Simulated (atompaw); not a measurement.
Scattering properties, PAW (atompaw) potential for Fr (Z = 87)

Fr, PAW, made with atompaw 4.2.0.5 (PBE, scalar-relativistic). Core [Rn], reference 7s1 7p0. Waves: 7s (bound): rc 3.00 bohr; 7s channel at 2.5 Ry: rc 3.00 bohr; 7p (bound, empty): rc 3.00 bohr; 7p channel at 5.35 Ry: rc 3.00 bohr; 6d channel at 0.4 Ry: rc 3.00 bohr. Local part: troulliermartins scheme with l = 3 at -0.5 Ry, radius 2.75 bohr. Core correction: smooth core density matched at 2.60 bohr. Augmentation charge: besselshape compensation charge, radius 2.75 bohr; PAW radius 3.00 bohr; waves and projectors: custom rrkj gramschmidtortho.

The phase is arctan(r·u′/u) with u = r·R(r), unwrapped; energies in Ry, scanned from -2 to 5 Ry. A pole is an energy at which the radial function vanishes at the test radius. The pseudo phase is shifted by a multiple of π to meet the all-electron one at the reference energy, and phase errors are pseudo minus all-electron; the curves can meet again beyond the range given. Levels narrower than the energy grid can be missing from the lists of poles.

```csv
channel,radius (bohr),reference energy (Ry),"poles, all-electron","poles, pseudo",unbroken range about the reference energy with phases within 0.05 rad,phase error 1 Ry above the reference energy (rad)
s,3.00,-0.16,"-1.88, 3.96",4.02,-1.6 to 0.8,-0.047
p,3.00,-0.04,-0.30,-0.30,-0.9 to 1.9,-0.005
d,3.00,0.40,1.87,"1.78, 4.48",below 2.6,-0.008
```

Note: ghost states, extra bound levels that the all-electron valence spectrum of the same l lacks: s at -36.2 eV, p at -12.4 eV. A true bound ghost makes a file unfit for plane-wave use.

Phases in the p channel:

| E (Ry) | all-electron | pseudo |
| --- | --- | --- |
| -2.00 | 1.208 | 1.195 |
| -1.52 | 0.966 | 0.927 |
| -1.04 | -0.655 | -0.746 |
| -0.56 | -1.467 | -1.471 |
| -0.08 | -1.628 | -1.628 |
| 0.40 | -1.716 | -1.717 |
| 0.88 | -1.800 | -1.804 |
| 1.36 | -1.920 | -1.931 |
| 1.84 | -2.170 | -2.208 |
| 2.32 | -2.957 | -3.086 |
| 2.80 | -4.030 | -4.086 |
| 3.28 | -4.386 | -4.402 |
| 3.76 | -4.524 | -4.530 |
| 4.24 | -4.597 | -4.600 |
| 4.72 | -4.645 | -4.646 |

Time and hardware: the atompaw run behind this took 74 s (wall time) on one thread (processor not recorded).
